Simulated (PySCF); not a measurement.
## $^{29}$Si chemical shifts

- σ from GIAO-PBE0/pcSseg-1
- structure optimised with GFN2-xTB
- code: PySCF 2.14.0 with density-fitted response routines
- one averaged value for each set of equivalent atoms, in vacuum, non-relativistic, one conformer

Shieldings were converted by a linear fit to measured shifts: $^{29}$Si (scatter 8.9 ppm rms, 25.8 ppm with the 6 outliers that the fit left out vs TMS, solution or neat liquid). A few per cent of atoms miss by over 2 rms, more outside the fitted compound classes.

(1) Give the $^{29}$Si shifts of `CN[C@H]1C=C[SiH2][SiH2]1`, `C#C/P=C/[Si](C)(C)C`, `[SiH3]CP1C=CCC=C1`, `C[C@H](C#N)C([SiH3])[SiH3]`, `C=C(OC)[SiH2]OC(C)=S`, `C=C[C@@H]1C[SiH2]N[SiH2]1`, `ClC(Cl)(Cl)C1=C[SiH2]C=C1`.

(2) Order these by $^{29}$Si shift, lowest first.
A. [SiH3]OC(=S)OCC1CC1
B. CC(=S)[SiH]1OCCCO1
C. C#C[C@@H](C)S[SiH2]Cl
D. Cc1[pH]cc([SiH3])c1C

## Answers

(1) 
```tsv
compound	environment	δ (ppm)
[CH3:1][NH:2][C@H:3]1[CH:4]=[CH:5][SiH2:6][SiH2:7]1	Si7: silicon bonded to C, Si, 2 H, in a 5-membered ring	-60.9
[CH3:1][NH:2][C@H:3]1[CH:4]=[CH:5][SiH2:6][SiH2:7]1	Si6: silicon bonded to C, Si, 2 H, in a 5-membered ring	-72.4
C#C/P=C/[Si](C)(C)C	silicon bonded to 4 C	-12.6
[SiH3]CP1C=CCC=C1	silicon bonded to C, 3 H	-74.5
[CH3:1][C@H:2]([C:3]#[N:4])[CH:5]([SiH3:6])[SiH3:7]	Si6: silicon bonded to C, 3 H	-59.9
[CH3:1][C@H:2]([C:3]#[N:4])[CH:5]([SiH3:6])[SiH3:7]	Si7: silicon bonded to C, 3 H	-71.0
C=C(OC)[SiH2]OC(C)=S	silicon bonded to C, O, 2 H	-39.0
[CH2:1]=[CH:2][C@@H:3]1[CH2:4][SiH2:5][NH:6][SiH2:7]1	Si5: silicon bonded to C, N, 2 H, in a 5-membered ring	-23.8
[CH2:1]=[CH:2][C@@H:3]1[CH2:4][SiH2:5][NH:6][SiH2:7]1	Si7: silicon bonded to C, N, 2 H, in a 5-membered ring	-24.8
ClC(Cl)(Cl)C1=C[SiH2]C=C1	silicon bonded to 2 C, 2 H, in a 5-membered ring	-38.8
```

(2) D (-72.6 ppm, silicon bonded to C, 3 H), B (-52.7 ppm, silicon bonded to C, 2 O, H, in a 6-membered ring), A (-39.2 ppm, silicon bonded to O, 3 H), C (-14.3 ppm, silicon bonded to Cl, S, 2 H).

Run times: 11 timed runs behind this (PBE0/pcSseg-1 NMR shielding; inputs of 14 to 19 atoms) took 46 s to 2.5 min of wall time each (median 80 s), on one thread of various AMD EPYC, Arm Neoverse and Intel Xeon processors (where recorded). Some hosts were shared with other jobs, which can slow a run.
